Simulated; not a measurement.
Correlation energies from several functionals, in hartree. Species: Hg2+ [Xe] 4f14 5d10; Sr [Kr] 5s2; Tb36+ [Ar] 3d10 4s1; As3+ [Ar] 3d10 4s2; Si4+ [Ne]. Method: non-relativistic Kohn-Sham, PBE, spin-polarised, spherical densities, point nucleus; computed with a radial shooting solver on a logarithmic mesh with Libxc functionals. Every spin shell is full or empty, so the densities are truly spherical. Functionals are evaluated on that one density, not self-consistently.

| functional | Hg2+ | Sr | Tb36+ | As3+ | Si4+ |
|---|---|---|---|---|---|
| PW92 | -8.2430 | -3.4411 | -3.5474 | -2.8167 | -0.87683 |
| Chachiyo | -8.1536 | -3.3924 | -3.5213 | -2.7766 | -0.86204 |
| PBE | -4.8577 | -1.8487 | -1.6605 | -1.4765 | -0.38983 |
| PBEsol | -5.4313 | -2.1136 | -1.9108 | -1.6920 | -0.45982 |
| LYP | -4.2864 | -1.8350 | -1.6207 | -1.4967 | -0.42900 |
| P86 | -5.4485 | -2.1122 | -2.0916 | -1.6812 | -0.44425 |
| OP (B88) | -4.2140 | -1.7662 | -1.5892 | -1.4460 | -0.43401 |
| revTPSS | -4.8938 | -1.8827 | -1.6742 | -1.5019 | -0.40204 |
| SCAN | -4.8763 | -1.8560 | -1.6617 | -1.4889 | -0.37849 |
| r2SCAN | -4.8896 | -1.8716 | -1.6706 | -1.4996 | -0.38205 |
| B95 | -6.0274 | -2.2314 | -2.3254 | -1.7979 | -0.46968 |

Time and hardware: 5 timed runs behind this needed 0.16 to 0.4 s of wall time each (median 0.26 s), on one thread (processor not recorded).
